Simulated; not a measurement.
Saddle point of CH7FGaN, closed shell (CH₆GaN ([CH3][GaH][NH2]) + HF → CH₅FGaN ([CH3][Ga]([NH2])[F]) + H₂; bonds formed: Ga1–F6, H2–H5; bonds broken: Ga1–H2, H5–F6), PBE0-D4/def2-TZVP structure:

Ga1  (0.006, 0.011, 0.229)
H2  (1.010, 0.976, 1.343)
C3  (0.151, 0.534, -1.638)
N4  (-1.432, -0.576, 1.173)
H5  (1.544, 0.105, 1.268)
F6  (1.693, -0.979, 0.838)
H7  (1.201, 0.574, -1.930)
H8  (-0.294, 1.518, -1.796)
H9  (-0.365, -0.182, -2.282)
H10  (-1.311, -0.963, 2.095)
H11  (-2.204, -1.018, 0.700)
(Å)

Energies are electronic, without zero-point energy. Barriers and step energies count from the start structure reached by relaxing down the imaginary mode; all methods use the PBE0-D4 structures, on which another method's saddle can fall below an end. Basis: def2-TZVPP, with def2-QZVPP for the basis limit; cores frozen in the correlated methods. Filled d shells of the heavier atoms are correlated. The def2 sets are not built for correlating such inner shells, so the correlated values are less sure here. B3LYP uses VWN-RPA correlation. Extrapolation: Hartree–Fock as exp(−7.88 √X), correlation as X^−2.97.

| method | barrier (kJ/mol) | step energy (kJ/mol) |
| --- | --- | --- |
| SPW92 | 15.6 | -45.9 |
| PBE-D4 | ? | -59.2 |
| BLYP-D4 | 43.1 | -69.0 |
| r2SCAN-D4 | ? | -71.4 |
| B97M-V | 47.3 | -63.3 |
| PBE0-D4 | 45.0 | -59.1 |
| B3LYP-D4 | 49.4 | -67.8 |
| r2SCAN0-D4 | 42.4 | -68.2 |
| BHLYP-D4 | 58.9 | -70.0 |
| CAM-B3LYP-D4 | 47.6 | -68.5 |
| wB97X-V | 47.2 | -70.9 |
| wB97M-V | 47.8 | -67.8 |
| B2PLYP | ? | -70.5 |
| PBE-QIDH | 49.3 | -64.9 |
| RPA on PBE | 50.3 | -68.9 |
| HF | 87.5 | -77.6 |
| MP2 | 48.4 | -72.0 |
| CCSD | 59.1 | -68.0 |
| CCSD(T) | 52.2 | -68.2 |

(1) Fill in the withheld barriers. (Judge from chemistry; the value comes from the calculation.)

T1 diagnostic: at most 0.013.

Answers

(1) By the calculation: B2PLYP 50.7; r2SCAN-D4 32.6; PBE-D4 35.2 kJ/mol. Each is the energy of the saddle less that of the start structure, by the same method.

For comparison, the barrier by CCSD(T) at an estimated basis limit (MP2 extrapolated from triple and quadruple zeta, plus CCSD(T) − MP2 in triple zeta) is 54.8 kJ/mol.

Labels in which every atom is bracketed show which atoms are joined, not bond orders.

For scale, one of the runs: CCSD(T)/def2-TZVPP, 239 basis functions, launched by `dft run in.yaml --threads 8 --pin off --events-out ev --progress --plain --max-ram 19148MiB`. Time: 21 s of wall clock on 8 CPU threads of an Intel Xeon 6975P-C; the host was shared. Peak host memory: 5.3 GiB.
